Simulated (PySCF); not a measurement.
# MGe for M along the halogens

PBE0 with double-zeta basis sets in PySCF, for the lowest determinant that a PBE0 search found; no spin–orbit coupling. De refers to high-spin ground-configuration atoms. A positive dipole means M(−)Ge(+).

```csv
M,basis,state (unpaired electrons),Re (Å),ωe (cm⁻¹),De (eV),μ (D)
F,def2-SVP,doublet (π ↑),1.757,689,5.13,1.78
Cl,cc-pVDZ-PP/cc-pV(D+d)Z,doublet (π ↑),2.197,399,4.01,1.98
Br,cc-pVDZ-PP,doublet (π ↑),2.343,293,3.59,1.81
I,cc-pVDZ-PP,doublet (π ↑),2.547,242,3.12,1.53
At,def2-SVP,doublet (π ↑),2.625,217,2.91,0.97
```

Q: By what factor does the harmonic wavenumber vary along the series?

A: At PBE0 it runs from 217 cm⁻¹ (GeAt) to 689 cm⁻¹ (GeF), a factor of 3.18.

The rows differ in basis set, which adds steps of its own.

Relativity is treated differently too: F no relativity; Cl scalar-relativistic core potentials; Br scalar-relativistic core potentials; I scalar-relativistic core potentials; At scalar-relativistic core potentials.

Down a group bonds as a rule get longer and wavenumbers fall, partly through the reduced mass; this series shows no clear exception.

Spin–orbit coupling is left out, which matters for elements this heavy, above all for dissociation energies. States were picked by a PBE0 search and need not be the measured ground states.
